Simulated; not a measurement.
B3LYP has the VWN-RPA correlation part, as in Gaussian. 

# adamantane-like cage (HSi)3(ethylSi)O6 (charge 0, multiplicity 1)

All values below come from B3LYP-D3(BJ)/def2-SVP.

```yaml
HOMO: -8.78 eV
dipole_moment: 1.24 D
LUMO: 0.84 eV
HOMO–LUMO gap: 9.62 eV
total_energy: -1690.2590 Ha
```

```xyz
20

Si     0.5392     0.1438     0.1480
Si     0.3756    -2.1307    -1.5937
Si    -1.4819     0.0210    -1.8889
Si    -1.6458    -1.7055     0.3812
O      1.3246    -1.0672    -0.7163
O     -0.4116     0.9414    -0.9916
O     -0.5647    -0.6698     1.1270
O     -2.4401    -0.7773    -0.7677
O     -0.7048    -2.7857    -0.4911
O     -0.5517    -1.1732    -2.6112
H      1.1532    -3.1450    -2.3089
H     -2.2576     0.8056    -2.8521
H     -2.5587    -2.3654     1.3174
C      1.6524     1.2707     1.0856
C      0.8885     2.3575     1.8584
H      2.3585     1.7165     0.3639
H      2.2582     0.6486     1.7668
H      1.5781     3.0160     2.4087
H      0.2945     2.9861     1.1767
H      0.1939     1.9123     2.5878
```
Charge 0, spin multiplicity 1.
